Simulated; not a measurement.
Ar2+, 16 electrons, occupied as [Ne] 3s2 3p4. Calculated with a radial shooting solver on a logarithmic mesh with Libxc functionals: scalar-relativistic Kohn-Sham, PBE, spin-unpolarised, spherical densities, point nucleus.

X-ray form factor f0, the Fourier transform of the density (f0(0) = 16):

| sin(theta)/lambda (1/angstrom) | f0 (electrons) |
|---|---|
| 0.05 | 15.718 |
| 0.1 | 14.936 |
| 0.15 | 13.819 |
| 0.2 | 12.567 |
| 0.25 | 11.348 |
| 0.3 | 10.269 |
| 0.4 | 8.652 |
| 0.5 | 7.611 |
| 0.6 | 6.867 |
| 0.8 | 5.611 |
| 1 | 4.439 |
| 1.25 | 3.242 |
| 1.5 | 2.425 |
| 2 | 1.615 |

The run behind this took 0.05 s on one thread of AMD EPYC 7R43. The host was shared, so the time is rough.
